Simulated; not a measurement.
All-electron atom: P4+ in [Ne] 3s1.

Calculated with a radial shooting solver on a logarithmic mesh with Libxc functionals: scalar-relativistic Kohn-Sham, LDA (Slater exchange, Perdew-Wang correlation), spin-polarised, spherical densities, point nucleus; open shells are filled with parallel spins first.

Energy parts (eV):
total: -9162.842
kinetic: 9186.456
electron-nucleus: -21263.091
Hartree: 3470.980
exchange-correlation: -557.188

Orbitals (lengths in bohr, moments of r in powers of bohr):
orbital,occ.,eigenvalue (eV),<r^4>
1s up,1,-2134.705,0.0005455
1s down,1,-2134.422,0.0005456
2s up,1,-229.3634,0.1882
2s down,1,-228.9974,0.1861
2p up,3,-180.9359,0.1837
2p down,3,-180.5631,0.1804
3s up,1,-59.6520,12.55
3s down,0,-56.7924,13.11

The highest occupied level is 3s up at -59.652 eV. For comparison, the ionisation energy in NIST's Atomic Spectra Database is 65.025 eV (measured). In exact Kohn-Sham theory the highest level is minus the ionisation energy, but local and semilocal functionals leave it too shallow, through self-interaction and a potential that decays too fast; potentials with the right tail come closer.

Time and hardware: the run behind this took 0.08 s of wall time on one thread (processor not recorded).
